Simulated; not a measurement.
Cf4+, 94 electrons, occupied as [Xe] 4f14 5d10 5f8 6s1.5 6p6 7p0.5 (fractional occupations, a model configuration).

Calculated with a radial shooting solver on a logarithmic mesh with Libxc functionals: Dirac Kohn-Sham, PBE, spin-unpolarised, spherical densities, point nucleus; open shells fill j = l - 1/2 first.

Energy parts (eV):
part                       energy
total                  -900830.02
kinetic                1150825.23
electron-nucleus      -2365080.10
Hartree                 328064.16
exchange-correlation    -14639.30

Orbitals (lengths in bohr, moments of r in powers of bohr; r(90%) holds 90 % of the orbital's charge):
orbital  occ.  eigenvalue (eV)  r(90%)      <r>  small-component weight
1s1/2       2        -135504.1  0.0231  0.01237                1.49e-01
2s1/2       2        -25971.83  0.0813  0.05106                3.55e-02
2p1/2       2        -25081.33  0.0700  0.04099                3.56e-02
2p3/2       4        -19808.06  0.0848  0.05209                2.92e-02
3s1/2       2        -6722.662   0.197   0.1334                1.23e-02
3p1/2       2        -6320.487   0.190   0.1249                1.22e-02
3p3/2       4        -5085.138   0.217   0.1448                1.03e-02
3d3/2       4        -4469.947   0.193   0.1244                1.02e-02
3d5/2       6        -4229.389   0.201   0.1301                9.79e-03
4s1/2       2        -1811.165   0.413   0.2884                4.56e-03
4p1/2       2        -1627.138   0.414   0.2858                4.45e-03
4p3/2       4        -1294.857   0.467   0.3240                3.73e-03
4d3/2       4        -1008.846   0.471   0.3182                3.52e-03
4d5/2       6        -949.3169   0.486   0.3293                3.35e-03
4f5/2       6        -572.5779   0.482   0.3131                3.01e-03
4f7/2       8        -556.2621   0.489   0.3184                2.94e-03
5s1/2       2        -451.1997   0.831   0.5892                1.56e-03
5p1/2       2        -376.5303   0.864   0.6084                1.46e-03
5p3/2       4        -291.9415   0.978   0.6884                1.19e-03
5d3/2       4        -183.6178    1.09   0.7546                9.81e-04
5d5/2       6        -170.9782    1.13   0.7816                9.23e-04
5f5/2       6         -52.7618    1.65    1.061                5.18e-04
5f7/2       2         -50.8895    1.69    1.086                4.97e-04
6s1/2     1.5        -102.6475    1.79    1.267                4.02e-04
6p1/2       2         -79.5539    1.98    1.388                3.33e-04
6p3/2       4         -64.3701    2.28    1.598                2.53e-04
7p1/2     0.5         -28.4359    4.38    3.118                7.71e-05
7p3/2       0         -25.3156    4.85    3.470                6.50e-05

The highest occupied level is 7p1/2 at -28.436 eV. Summed over all electrons, <r^2> = 49.18 bohr^2, which gives a Langevin (diamagnetic) susceptibility term of -38.9 x 10^-6 cm^3/mol. The density falls to 0.001 e/bohr^3 at r = 3.75 bohr.

Run on one thread of a shared host, so times are rough (Arm Neoverse N1): 0.31 s of CPU time, 0.31 s wall, 15 iterations on 2554 mesh points.
